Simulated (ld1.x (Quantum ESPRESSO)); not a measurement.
# Logarithmic derivatives: Ni, PAW

nickel (Ni), PAW, made with ld1.x (Quantum ESPRESSO) 7.5 (LDA (PZ), scalar-relativistic). Core [Ne], reference 3s2 3p6 3d8 4s1 4p0 (charge +1). Waves: 3s (bound): rcut 1.00, rcutus 1.05 bohr; 4s (bound): rcut 1.00, rcutus 1.05 bohr; 3p (bound): rcut 1.30, rcutus 1.45 bohr; 4p (bound, empty): rcut 1.30, rcutus 1.45 bohr; 3d (bound): rcut 1.40, rcutus 1.70 bohr; 3d channel at 0.55 Ry: rcut 1.40, rcutus 1.70 bohr. Local part: all-electron potential smoothed inside 0.90 bohr (lloc = -2). Core correction: Bessel-smoothed model core inside 0.85 bohr. Augmentation charge: BESSEL, radius 1.05 bohr.

The phase is arctan(r·u′/u) with u = r·R(r), unwrapped; energies in Ry, scanned from -11 to 5 Ry. A pole is an energy at which the radial function vanishes at the test radius. The pseudo phase is shifted by a multiple of π to meet the all-electron one at the reference energy, and phase errors are pseudo minus all-electron; the curves can meet again beyond the range given. Levels narrower than the energy grid can be missing from the lists of poles.

Task: For each channel, where are the poles, and over which energies does the pseudopotential scatter like the atom?

Result:

| channel | radius (bohr) | reference energy (Ry) | poles, all-electron | poles, pseudo | unbroken range about the reference energy with phases within 0.05 rad | phase error 1 Ry above the reference energy (rad) |
| --- | --- | --- | --- | --- | --- | --- |
| s | 1.84 | -0.99 | -8.72, 4.93 | -8.72, 4.85 | the whole range | -0.001 |
| p | 1.84 | -0.57 | -5.77 | -5.78, 1.68 | -6.0 to 0.1 | -0.183 |
| d | 1.84 | -1.34 | -0.90 | -0.90 | below 2.0 | -0.001 |

The ghost test of this file was not conclusive. Its overlap operator is not positive definite in a basis up to 400 Ry (lowest eigenvalue p -1.25), so the file is unfit for use: the generalised eigenproblem breaks down once the basis is large enough, and its test numbers describe a broken file.

Phases in the p channel:

| E (Ry) | all-electron | pseudo |
| --- | --- | --- |
| -11.00 | 1.390 | 1.351 |
| -10.52 | 1.385 | 1.350 |
| -10.04 | 1.378 | 1.346 |
| -9.56 | 1.371 | 1.341 |
| -9.08 | 1.363 | 1.334 |
| -8.60 | 1.354 | 1.325 |
| -8.12 | 1.342 | 1.314 |
| -7.64 | 1.327 | 1.298 |
| -7.16 | 1.302 | 1.272 |
| -6.68 | 1.253 | 1.219 |
| -6.20 | 0.982 | 0.918 |
| -5.72 | -1.612 | -1.621 |
| -5.24 | -1.744 | -1.761 |
| -4.76 | -1.788 | -1.807 |
| -4.28 | -1.817 | -1.838 |
| -3.80 | -1.844 | -1.865 |
| -3.32 | -1.872 | -1.892 |
| -2.84 | -1.903 | -1.922 |
| -2.36 | -1.942 | -1.958 |
| -1.88 | -1.990 | -2.003 |
| -1.40 | -2.054 | -2.063 |
| -0.92 | -2.145 | -2.148 |
| -0.44 | -2.282 | -2.283 |
| 0.04 | -2.502 | -2.537 |
| 0.52 | -2.865 | -3.118 |
| 1.00 | -3.367 | -4.040 |
| 1.48 | -3.824 | -4.582 |
| 1.96 | -4.120 | -4.863 |
| 2.44 | -4.300 | -5.077 |
| 2.92 | -4.415 | -5.305 |
| 3.40 | -4.494 | -5.602 |
| 3.88 | -4.551 | -6.003 |
| 4.36 | -4.595 | -6.455 |
| 4.84 | -4.630 | -6.831 |

The run behind this took 1.2 s (wall time) on one thread (processor not recorded).
